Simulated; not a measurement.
Am77+, configuration [Ar] (the NIST ground configuration). Method: scalar-relativistic Kohn-Sham, LDA (Slater exchange, VWN5 correlation), spin-polarised, spherical densities, finite nucleus; Fermi nuclear charge, rms radius 5.9048 fm; computed with a radial shooting solver on a logarithmic mesh with Libxc functionals.

Normalised radial functions P(r) = r R(r), r in bohr:

| r | 2s | 2p | 3d |
|---|---|---|---|
| 0.0006575 | 0.9899 | 0.0230 | 0.0000 |
| 0.0009054 | 1.2145 | 0.0383 | 0.0001 |
| 0.001247 | 1.4718 | 0.0637 | 0.0003 |
| 0.001717 | 1.7539 | 0.1056 | 0.0006 |
| 0.002365 | 2.0413 | 0.1745 | 0.0013 |
| 0.003256 | 2.2958 | 0.2867 | 0.0031 |
| 0.004485 | 2.4524 | 0.4665 | 0.0072 |
| 0.006176 | 2.4128 | 0.7472 | 0.0165 |
| 0.008505 | 2.0490 | 1.1686 | 0.0375 |
| 0.01181 | 1.2048 | 1.7814 | 0.0852 |
| 0.01626 | -0.1363 | 2.5515 | 0.1841 |
| 0.02239 | -1.8510 | 3.3975 | 0.3808 |
| 0.03083 | -3.5006 | 4.0863 | 0.7397 |
| 0.04246 | -4.4092 | 4.2695 | 1.3169 |
| 0.05848 | -4.0613 | 3.6760 | 2.0788 |
| 0.08053 | -2.6599 | 2.4272 | 2.7830 |
| 0.1109 | -1.1399 | 1.1140 | 2.9744 |
| 0.1527 | -0.2798 | 0.3106 | 2.3361 |
| 0.2103 | -0.0324 | 0.0437 | 1.2026 |
| 0.292 | -0.0012 | 0.0022 | 0.3323 |
| 0.4021 | 0.0000 | 0.0000 | 0.0419 |

2s: eigenvalue -30401 eV, 1 radial node at r = 0.0158 bohr, <r> = 0.0542 bohr, 90 % of the charge inside 0.0847 bohr. 2p: eigenvalue -26200 eV, 0 radial nodes, <r> = 0.0508 bohr, 90 % of the charge inside 0.0830 bohr. 3d (empty): eigenvalue -9921.4 eV, 0 radial nodes, <r> = 0.121 bohr, 90 % of the charge inside 0.185 bohr.

Time and hardware: the calculation behind this took 0.12 s of wall time on one thread (processor not recorded).
